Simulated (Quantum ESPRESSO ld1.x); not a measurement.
All-electron atom: Th III in [Hg] 5f1 6p5.5 6d1 6f0.5 (fractional occupations, a model configuration).

All-electron calculation, scalar-relativistic Kohn-Sham, PBEsol, spin-unpolarised, spherical densities, point nucleus. Program: ld1.x of Quantum ESPRESSO 7.5.

Energy parts (eV):
total: -719464.2
kinetic: 839569.4
electron-nucleus: -1814468.7
Hartree: 267589.2
exchange-correlation: -12154.0

Orbitals (lengths in bohr, moments of r in powers of bohr; <r^-3> diverges for s and p1/2):
| orbital | occ. | eigenvalue (eV) | <r^-3> | <r^4> | <r> | <1/r> |
|---|---|---|---|---|---|---|
| 1s | 2 | -110041 | - | 2.194e-07 | 0.01409 | 118.3 |
| 2s | 2 | -20415.4 | - | 0.00003039 | 0.05919 | 27.84 |
| 2p | 6 | -17079.7 | 43300 | 0.00002716 | 0.05487 | 23.48 |
| 3s | 2 | -5125.37 | - | 0.001075 | 0.1527 | 10.28 |
| 3p | 6 | -4194.60 | 10410 | 0.001265 | 0.1565 | 9.043 |
| 3d | 10 | -3361.78 | 1179 | 0.0009746 | 0.1422 | 8.412 |
| 4s | 2 | -1297.21 | - | 0.02205 | 0.3317 | 4.474 |
| 4p | 6 | -993.044 | 2704 | 0.03042 | 0.3566 | 3.952 |
| 4d | 10 | -678.361 | 277.5 | 0.03865 | 0.3708 | 3.569 |
| 4f | 14 | -341.327 | 61.15 | 0.04688 | 0.3703 | 3.221 |
| 5s | 2 | -295.164 | - | 0.4148 | 0.6973 | 1.996 |
| 5p | 6 | -202.507 | 618.8 | 0.6874 | 0.7856 | 1.724 |
| 5d | 10 | -103.109 | 50.69 | 1.482 | 0.9319 | 1.416 |
| 6s | 2 | -59.3007 | - | 10.01 | 1.542 | 0.8515 |
| 6p | 5.5 | -36.9704 | 102.2 | 22.60 | 1.874 | 0.6867 |
| 5f | 1 | -16.8917 | 4.274 | 19.94 | 1.589 | 0.8363 |
| 6d | 1 | -15.8923 | 5.125 | 114.0 | 2.735 | 0.4627 |
| 7s | 0 | -15.8295 | - | 280.3 | 3.546 | 0.3587 |
| 7p | 0 | -10.9941 | 16.68 | 760.3 | 4.552 | 0.2768 |
| 7d | 0 | -6.5884 | 0.9264 | 3299 | 6.648 | 0.1897 |
| 6f | 0.5 | -5.4207 | 0.2074 | 3424 | 6.594 | 0.1878 |
| 7f | 0 | -3.0336 | 0.1232 | 32910 | 11.60 | 0.1190 |

The highest occupied level is 6f at -5.421 eV. The configuration is held as typed, so some empty levels lie below it. The density falls to 0.001 e/bohr^3 at r = 4.17 bohr.

Time and hardware: the run behind this took 0.88 s of wall time on one thread (processor not recorded).
